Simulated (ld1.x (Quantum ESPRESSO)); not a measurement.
**Configuration tests for Cu (TM)**

copper, norm-conserving Troullier–Martins (Kleinman–Bylander form), made with ld1.x (Quantum ESPRESSO) 7.5 (PBE, scalar-relativistic). Core [Ne], reference 3s2 3p6 3d10 4s1 4p0. Waves: 3s (bound): rc 1.05 bohr; 3p (bound): rc 0.65 bohr; 3d (bound): rc 1.25 bohr. Local part: all-electron potential smoothed inside 0.85 bohr (lloc = -1). Core correction: a·sin(br)/r model core, default radius (core density twice the valence density).

Occupied shells without a wave of their own: 4s. They enter only through the test configuration that unscreens the potential, and ld1.x also counts them in the model core charge.

Energies are relative to the spin-unpolarised reference configuration 3s2 3p6 3d10 4s1 4p0; without spin polarisation the order of configurations can differ from experiment.

ld1.x takes every shell without a wave as core, so the model core holds the 4s electrons as well and exchange and correlation see them twice. This cancels in the reference configuration, but the file is broken for other ones, and its errors say nothing about a proper core correction.

```
 valence configuration  charge  ΔE all-electron (eV)  error AE − PS (meV)
  3s2 3p6 3d10 4s0 4p0      +1                 8.148                 -449
   3s2 3p6 3d9 4s0 4p0      +2                29.480                 -818
   3s2 3p6 3d8 4s0 4p0      +3                68.500                -1245
3s2 3p6 3d10 4s0.5 4p0    +0.5                 3.162                 -175
   3s2 3p6 3d9 4s1 4p0      +1                11.578                  -43
  3s2 3p6 3d10 4s0 4p1       0                 4.137                 -314
  3s1 3p6 3d10 4s1 4p0      +1               122.233                 -207
```

The run behind this took 2.1 s on one thread (processor not recorded).
